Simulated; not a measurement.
Several starts with the same atoms were relaxed. H8Si4, drawn as [SiH2]1[SiH2][SiH2][SiH2]1. Multiplicity 1 throughout.

Start A:

```xyz
12

Si     0.3964     0.1333     1.5225
Si     1.4719     0.3903    -0.4174
Si    -0.3964    -0.1333    -1.5225
Si    -1.4719    -0.3903     0.4174
H      0.9172    -1.0022     2.2976
H      0.2683     1.4009     2.2561
H      2.5256    -0.6179    -0.6035
H      1.8767     1.7852    -0.6449
H     -0.2683    -1.4009    -2.2561
H     -0.9173     1.0022    -2.2976
H     -1.8766    -1.7852     0.6449
H     -2.5256     0.6179     0.6035
```
Charge 0, spin multiplicity 1.

Calculation: PBE/def2-TZVP, restricted.

|  | start | first stationary point | final structure | point group | ΔE (kcal/mol) |
|---|---|---|---|---|---|
| A | force-field geometry of the drawing | first-order saddle (D4h; mode on H; against the end: another conformation, Si–Si–Si–Si torsions 0° against 26°) | same bonds | D2d | 0.0 |
| B | flat 2D drawing taken as the geometry | saddle of order 5 (D4h; mode on H; against the end: Si–Si 2.50 against 2.36 Å; sorted bond angles differing by up to 57°; Si–Si–Si–Si torsions 0° against 26°) | same bonds | D2d | 0.0 |
| C | flat 2D drawing with 0.05 A of noise | minimum | same bonds | D2d | 0.0 |
| D | unrefined distance-geometry conformer 2 | minimum | same bonds | D2d | 0.0 |
| E | unrefined distance-geometry conformer 4 | minimum | same bonds | D2d | 0.0 |
| F | unrefined distance-geometry conformer 3 | minimum | same bonds | D2d | 0.0 |
| G | unrefined distance-geometry conformer 1 | minimum | same bonds | D2d | 0.0 |

A symmetric start tends to keep its symmetry and may stop on a saddle point; such points were followed down their imaginary modes. ΔE is the electronic energy of the final structure above the lowest one found. Bonds are judged by distance (1.2 times the sum of covalent radii, 1.32 for bridging hydrogen, 1.5 where pieces are held stiffly; atoms across a flat four-ring of two O, N, S or halogen bridges, and doubly bridged s-block atoms, are not joined). An optimiser finds the nearest stationary point, so a lower structure may exist. Ring puckers were sampled by these starts alone.
